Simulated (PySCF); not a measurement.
**Ionisation energy of Rn⁴³⁺ by level of theory**

Rn⁴³⁺ [Kr] 4d7 [4d3/2^4 4d5/2^3, M_J = 9/2] → Rn⁴⁴⁺ [Kr] 4d6 [4d3/2^4 4d5/2^2, M_J = 4], as a difference of total energies. Computed with PySCF 2.14 in an even-tempered Gaussian basis (16 s from 5.5 bohr⁻², ratio 2.8; 14 p from 7.2 bohr⁻², ratio 2.8; 9 d from 7.2 bohr⁻², ratio 2.8; 3 f from 30 bohr⁻², ratio 3), with the two-component X2C-1e Hamiltonian. Correlated levels: [Ar] 3d10 frozen; the 90 highest virtual spinors dropped. "Screened" scales the spin-orbit matrix elements by Boettger's factors to mimic the two-electron term; Breit and QED terms are absent.

```
                    method  ionisation energy (eV)
           GHF (spin-free)                  2238.3
          GMP2 (spin-free)                  2238.6
 GHF (screened spin-orbit)                  2226.8
GMP2 (screened spin-orbit)                  2226.7
```

Breit and QED terms and the two-electron picture change are absent.

The spin-free rows relax to the high-spin LS determinant and lack the spin-orbit shift.

The labels give the starting determinants; with spin-orbit coupling the two ends relaxed to ⟨J²⟩ = 24.75, ⟨L²⟩ = 16.23, ⟨S²⟩ = 2.61 and ⟨J²⟩ = 20.00, ⟨L²⟩ = 13.21, ⟨S²⟩ = 2.94.

For comparison: 2227 ± 4 eV (theoretical estimate listed by NIST; NIST Atomic Spectra Database, ionization energies).
